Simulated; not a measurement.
The numbers below are computed, except where a source is named.
All-electron atom: Re2+ in [Xe] 4f14 5d5. Level of theory: Dirac Kohn-Sham, BLYP, spin-unpolarised, spherical densities, finite nucleus; open shells are shared between the two j in proportion to 2j + 1; Fermi nuclear charge, rms radius 5.3698 fm (a radial shooting solver on a logarithmic mesh with Libxc functionals).

Normalised radial functions P(r) = r R(r) (large component), r in bohr:

```
   r/bohr * 4f7/2, o 5d3/2, + 5d5/2 (the largest magnitude, 1.33, reaches the edge; | marks zero, & curves that meet)
0.0006683                             &
0.0008914                             &
 0.001198                             &
 0.001598                             &
 0.002132                             &
 0.002843                             &
 0.003823                             &
 0.005099                             &
 0.006801                             &
 0.009071                             &
  0.01219                             &
  0.01627                             &
  0.02169                             &
  0.02893                             *&
   0.0389                             *&
  0.05189                             |*&
   0.0692                             |* +o
   0.0923                             |  * &
   0.1241                             |    &*
   0.1655                             |  &       *
   0.2208                            &|                *
   0.2944                       o+    |                       *
   0.3958                      &      |                          *
    0.528                         &   |                         *
   0.7042                             |  +o               *
   0.9392                             |          +o*
    1.263                             |      *        &
    1.684                             |  *            &
    2.246                             |*          &
    2.996                             *      &
    4.028                             *  &
    5.372                             *&
```

4f7/2: eigenvalue -57.563 eV, 0 radial nodes, <r> = 0.585 bohr, 90 % of the charge inside 0.963 bohr. 5d3/2: eigenvalue -21.941 eV, 2 radial nodes at r = 0.205, 0.609 bohr, <r> = 1.76 bohr, 90 % of the charge inside 2.72 bohr. 5d5/2: eigenvalue -20.964 eV, 2 radial nodes at r = 0.209, 0.623 bohr, <r> = 1.82 bohr, 90 % of the charge inside 2.82 bohr.

Time and hardware: the calculation behind this took 0.23 s of wall time on one thread (processor not recorded).
